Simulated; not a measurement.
Co(C5H4SeMe)(CO)2 (C₈H₇CoO₂Se). Total charge 0; singlet. Geometry PBE-D4/def2-SVP; atoms count from 1.

```xyz
19

Co    1.5059    0.3731    0.2431
C    -0.4669    0.0594   -0.2717
Se   -1.3621    0.8175   -1.7905
C    -3.0833   -0.0865   -1.4830
C    -0.4289    0.6327    1.0531
C     0.3425   -0.2505    1.8587
C     0.7271   -1.4051    1.0561
C     0.2166   -1.2248   -0.2518
H    -3.7529    0.2309   -2.3058
H    -3.5174    0.2244   -0.5141
H    -2.9548   -1.1846   -1.5147
H    -0.8848    1.5831    1.3509
H     0.6024   -0.1004    2.9139
H     1.3247   -2.2533    1.4105
H     0.3290   -1.8946   -1.1116
C     3.0402    0.5690    1.0145
O     4.0702    0.6938    1.5429
C     1.9872    1.2950   -1.1361
O     2.3052    1.9209   -2.0643
```

Single mean-field runs in def2-TZVP are fitted with def2-universal-jkfit. The restricted singlet is unstable towards broken spin symmetry in Hartree–Fock (as tested in another run); at PBE0-D4/def2-TZVP this wasn't settled.

Question: Estimate the Mulliken populations from the PBE0/def2-TZVP orbitals of the program.

Answer: 
```
atom  charge (e)  d electrons
 Co1        0.40         7.82
  C2        0.14            –
 Se3        0.02            –
  C4       -0.44            –
  C5       -0.25            –
  C6       -0.12            –
  C7       -0.13            –
  C8       -0.23            –
  H9        0.15            –
 H10        0.15            –
 H11        0.15            –
 H12        0.14            –
 H13        0.14            –
 H14        0.14            –
 H15        0.14            –
 C16       -0.06            –
 O17       -0.12            –
 C18       -0.13            –
 O19       -0.11            –
```
Mulliken values depend strongly on the basis.

Question: And the Mayer bond orders between heavy atoms (over 0.3)?

Answer: Co1–C2 0.38 (2.06 Å); Co1–C5 0.33 (2.11 Å); Co1–C6 0.39 (2.09 Å); Co1–C7 0.35 (2.10 Å); Co1–C8 0.34 (2.11 Å); Co1–C16 0.93 (1.73 Å); Co1–C18 0.96 (1.73 Å); C2–Se3 1.04 (1.92 Å); C2–C5 1.13 (1.44 Å); C2–C8 1.09 (1.45 Å); Se3–C4 1.02 (1.97 Å); C5–C6 1.32 (1.42 Å); C6–C7 1.12 (1.46 Å); C7–C8 1.35 (1.42 Å); C16–O17 2.26 (1.16 Å); C18–O19 2.26 (1.16 Å).
